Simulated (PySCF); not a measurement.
## Distorted geometries of [Eu(HCN)4]3+

[Eu(HCN)4]3+ (singlet in the valence; each metal's 4f electrons, 6 of them, lie in its core potential, out of spins and levels). PySCF 2.14.0, RKS r2SCAN, Eu lcecp-1-SVP with ECP52, N def2-SVP, C def2-SVP, H def2-SVP; non-relativistic Hamiltonian with scalar-relativistic core potentials where named; density fitting; no spin-orbit coupling. Relaxed geometry:

```xyz
13

Eu    0.0000    0.0000    0.0000
N     1.3881    1.3881    1.3881
C     2.0574    2.0574    2.0574
H     2.6919    2.6919    2.6919
N    -1.3881   -1.3881    1.3881
C    -2.0574   -2.0574    2.0574
H    -2.6919   -2.6919    2.6919
N     1.3881   -1.3881   -1.3881
C     2.0574   -2.0574   -2.0574
H     2.6919   -2.6919   -2.6919
N    -1.3881    1.3881   -1.3881
C    -2.0574    2.0574   -2.0574
H    -2.6919    2.6919   -2.6919
```

Problem. Order these distorted geometries by energy above the relaxed one, lowest first.
A.
```xyz
13

Eu   -0.2624    0.0030   -0.0405
N     1.0403    1.3585    1.3716
C     1.7173    2.1497    2.0644
H     2.5791    2.6972    2.7656
N    -1.3592   -1.1598    1.2509
C    -1.8535   -1.8598    1.9516
H    -2.6225   -2.6076    2.5405
N     1.4914   -1.4815   -1.3453
C     2.1802   -1.8929   -1.9987
H     2.8711   -2.7543   -2.9697
N    -1.5037    1.1016   -1.3826
C    -2.0172    1.8107   -1.6682
H    -2.2608    2.6353   -2.5395
```
B.
```xyz
13

Eu   -0.0605    0.0153   -0.0016
N     1.3881    1.3397    1.3558
C     2.0799    1.9976    2.0513
H     2.7438    2.6640    2.6845
N    -1.4329   -1.3580    1.3674
C    -1.9806   -2.1536    2.0439
H    -2.7446   -2.5894    2.7558
N     1.4540   -1.3892   -1.4541
C     2.0133   -2.0551   -2.0576
H     2.6376   -2.8328   -2.5922
N    -1.3575    1.4739   -1.3238
C    -2.1193    2.1254   -2.0905
H    -2.6213    2.7622   -2.7390
```
C.
```xyz
13

Eu    0.0160   -0.0015   -0.0007
N     1.3837    1.3662    1.3531
C     2.0536    2.0467    2.1107
H     2.7179    2.6655    2.6677
N    -1.3637   -1.3351    1.4448
C    -2.0400   -2.0587    2.0776
H    -2.7033   -2.6958    2.6875
N     1.4061   -1.3920   -1.4779
C     2.0158   -2.0314   -2.0440
H     2.6155   -2.7132   -2.7308
N    -1.3879    1.4024   -1.3293
C    -2.0263    2.0564   -2.0366
H    -2.6873    2.6906   -2.7221
```

Solution. C (1.32 eV), B (1.77 eV), A (12.41 eV).

Problem. Which forces (eV/Å) act in the one that lies 1.32 eV up?

Solution. 
```
Eu    0.02  -0.28  -0.24
N     3.42   3.53   4.18
C    -3.99  -4.19  -4.96
H     0.77   0.80   0.94
N    -1.04  -1.33   0.90
C     0.92   1.26  -0.87
H     0.14   0.00  -0.09
N   -11.53  12.13  11.11
C    11.92 -12.75 -11.83
H    -0.62   0.83   0.98
N     0.35  -0.28   0.17
C    -1.21   1.04  -1.09
H     0.85  -0.75   0.81
```
Forces carry noise of the integration grid, about 0.01 to 0.03 eV/Å.

No frequency check is given that shows the relaxed geometry to be a minimum. An lcecp potential fixes the number of 4f electrons, so in runs with it no electron can move into or out of that shell.

Cost: 4 timed runs behind this (inputs of 13 atoms) needed 12 to 60 s of wall time each, on 4 threads of Arm Neoverse V1. The hosts were shared, so the times are rough.
